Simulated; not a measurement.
Results of a calculation; reference values are marked as such.
Species: the francium ion Fr41+. Configuration: [Kr] 4d10. Level of theory: non-relativistic Kohn-Sham, PBE, spin-polarised, spherical densities, point nucleus; relativity is left out, which matters for an element this heavy (a radial shooting solver on a logarithmic mesh with Libxc functionals). Some entries of the table are withheld. Estimate them.

orbital  occ.  eigenvalue (eV)  <1/r> (bohr^-1)
1s          2        -91149.68              (1)
2s          2        -17052.89            20.44
2p          6        -16520.94              (2)
3s          2        -5487.046            8.082
3p          6        -5236.354            8.037
3d         10        -4770.910            7.959
4s          2        -2419.729            3.932
4p          6        -2305.815            3.876
4d         10        -2099.745              (3)
5s          0        -1354.503            2.245
5p          0              (4)            2.208

Answer. 
(1) 1s <1/r> (bohr^-1): 86.44
(2) 2p <1/r> (bohr^-1): 20.48
(3) 4d <1/r> (bohr^-1): 3.768
(4) 5p eigenvalue (eV): -1300.006

Run time: the calculation behind this needed 0.16 s of wall time on one thread (processor not recorded).
